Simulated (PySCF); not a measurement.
An EPR property job and its printed output. Input:

```
{"job": {"kind": "epr", "basis": "pcH-1"}, "charge": 1, "multiplicity": 2}
Si    -1.866138    -1.325852    -0.018946
C     -0.336305    -0.362566     0.989026
N      0.504496     0.300015     0.136205
Si     1.843641    -0.577903    -0.682747
Si     0.373538     2.059504    -0.147059
Br    -1.705518     2.587154     0.293914
H     -2.576775    -0.276685    -0.737704
H     -2.550745    -1.925330     1.120760
H     -1.101740    -2.238305    -0.871316
H     -0.883119     0.279475     1.673820
H      0.132722    -1.201506     1.496212
H      1.386773    -0.649117    -2.067436
H      3.000216     0.282543    -0.474891
H      1.888308    -1.857896     0.008716
H      1.252128     2.674975     0.829151
H      0.630918     2.240438    -1.559116
```

Method: UKS B3LYP, def2-TZVP with uncontracted s and p shells and three added tight s functions on Br, pcH-1 on C H N Si, non-relativistic, mean-field spin-orbit, GIAO in PySCF. Geometry: GFN2-xTB, one conformer, isolated ion. Scalar relativity, which matters for contact couplings of copper and heavier atoms, is left out. The geometry wasn't refined by DFT: couplings that depend on bond lengths, twists or pyramidal angles can differ widely from those at the functional's own minimum, by a factor of two or more for some ions and for spin on atoms past the first row.

Output of the driver script. The program numbers atoms from 0.

```
UKS, coarse grid
  cycle   1  E = -3541.30708494  |g| = 1.57e+00
  cycle   2  E = -3541.33043704  |g| = 5.21e-01
  cycle   3  E = -3541.35320874  |g| = 2.31e-01
  cycle   4  E = -3541.36392982  |g| = 7.05e-02
  cycle   5  E = -3541.36590847  |g| = 1.42e-02
  cycle   6  E = -3541.36599651  |g| = 6.08e-03
  cycle   7  E = -3541.36601587  |g| = 1.60e-03
  cycle   8  E = -3541.36601631  |g| = 9.21e-04
UKS, final grid
  cycle   1  E = -3541.36596291  |g| = 1.10e-03
  cycle   2  E = -3541.36596177  |g| = 2.03e-03
  cycle   3  E = -3541.36596346  |g| = 1.90e-04
  cycle   4  E = -3541.36596347  |g| = 8.09e-05
  cycle   5  E = -3541.36596348  |g| = 2.60e-05
E = -3541.36596348 Eh   <S^2> = 0.7536 (exact 0.7500)
g shifts (ppm)      1          2          3
  rmc          -192       -192       -192
  gc             -2         46         33
  oz_so          16       3670       4065
  total        -177       3525       3907
hyperfine (MHz)  atom isotope    a_iso     a_fc   dipolar eigenvalues
    0  29Si     -65.78     -65.80    -56.94     28.02     28.92
    1   13C     -10.02     -10.11    -20.36    -15.16     35.52
    2   14N      24.41      24.31    -27.94    -27.53     55.47
    3  29Si      23.05      23.11     -0.96      0.27      0.69
    4  29Si      25.73      25.72     -1.65      0.46      1.19
    5  79Br       0.18      -1.49     -5.94     -5.38     11.32
    6    1H       4.42       4.42     -4.07     -1.17      5.23
    7    1H      32.71      32.70     -4.18     -0.42      4.60
    8    1H       6.65       6.64     -4.22     -0.93      5.15
    9    1H      52.05      52.03     -9.03     -4.46     13.50
   10    1H      74.94      74.93     -8.83     -5.05     13.88
   11    1H      55.86      55.85     -2.87     -1.56      4.43
   12    1H      42.63      42.62     -2.78     -1.73      4.51
   13    1H      -0.63      -0.63     -2.74     -2.14      4.88
   14    1H      61.42      61.43     -2.95     -1.19      4.14
   15    1H      19.02      19.03     -2.72     -2.18      4.90
```

|g| in the SCF lines is the orbital gradient. In the g block, columns 1 to 3 are the principal axes in rising order; rmc is the relativistic mass correction, gc the gauge correction and oz_so the orbital-Zeeman/spin–orbit term. a_fc is the Fermi-contact part of a_iso, the rest being spin–orbit.

Is the state sound, as far as the log shows?

The SCF converged after 13 cycles in all, 8 of them on the coarse grid; no stability test was run. The unrestricted determinant has ⟨S²⟩ = 0.7536 (exact 0.7500), so spin contamination is small.

What are the principal g values and g_iso?

Adding the total shifts to 2.002319 gives 2.00214, 2.00584, 2.00623; their mean shift is 2418 ppm, so g_iso = 2.00474.

Which couplings shape the isotropic spectrum at natural abundance (0.05 mT or more)? Keep the log's numbering.

atoms 9, 10 (1H, I = 1/2): mean 63.5 MHz = 2.26 mT in magnitude, a 1:2:1 triplet; atoms 14, 15 (1H, I = 1/2): mean 40.2 MHz = 1.43 mT in magnitude, a 1:2:1 triplet; atoms 11, 12, 13 (1H, I = 1/2): mean 32.6 MHz = 1.16 mT in magnitude, a 1:3:3:1 quartet; atom 2 (14N, I = 1): 24.4 MHz = 0.87 mT in magnitude, a 1:1:1 triplet; atoms 6, 7, 8 (1H, I = 1/2): mean 14.6 MHz = 0.52 mT in magnitude, a 1:3:3:1 quartet. Together 432 lines to first order. Nuclei that the bonding pattern makes equivalent are averaged, as if the motion that swaps them (rotation, inversion, ring flip) were fast. The three 1H nuclei of mean +32.6 MHz run from -0.6 to 55.9 MHz in the frozen geometry. The three 1H nuclei of mean +14.6 MHz run from 4.4 to 32.7 MHz in the frozen geometry. The 1H value of +40.2 MHz is a mean of couplings from 19.0 to 61.4 MHz in this one geometry, not an average over conformers. The 1H value of +63.5 MHz is a mean of couplings from 52.1 to 74.9 MHz in this one geometry, not an average over conformers.

The species is `[SiH3]C[N+]([SiH3])[SiH2]Br` [radical] (charge +1). The run used 341 basis functions and 12 iterations of the response equations. N3, the radical centre as drawn in `[SiH3]C[N+]([SiH3])[SiH2]Br`, holds a spin population of +0.57 out of 1.

Conformer computed: `[SiH3:1][CH2:2][N+:3]([SiH3:4])[SiH2:5][Br:6]`: Si1–C2–N3–Si4 -84°, C2–N3–Si5–Br6 -25°.
Labels such as C1 count atoms from 1, the log's own numbers from 0.

The PySCF run behind this (16 atoms in its input) took 3.9 min of wall time on one thread of Intel Xeon Platinum 8581C, with a peak memory of 1.5 GiB. The host was shared with other jobs, which can slow a run.
